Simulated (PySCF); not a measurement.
**Finite-field polarisability of S⁺ (sulfur, charge +1)**

[Ne] 3s2 3p3, high-spin 4S determinant. All numbers are calculated (PySCF 2.14, the spin-free X2C one-electron Hamiltonian (Gaussian nucleus), in aug-cc-pCVTZ-DK (8s7p5d3f, 75 functions)). Frozen: [Ne]. Energy changes in a uniform field (μhartree):

```csv
axis,F (au),HF,MP2,CCSD,CCSD(T)
x,0.0043,-100.752,-97.879,-97.564,-97.529
x,0.0086,-403.089,-391.603,-390.339,-390.198
```

(1) Derive α along x at CCSD(T) from the two fields.

(2) And the mean polarisability at each level?

## Answers

(1) With ΔE = −αF²/2 − γF⁴/24, α = −(16 ΔE(F) − ΔE(2F))/(6F²) = 10.55 bohr³.

(2) HF 10.90, MP2 10.59, CCSD 10.55, CCSD(T) 10.55 bohr³.
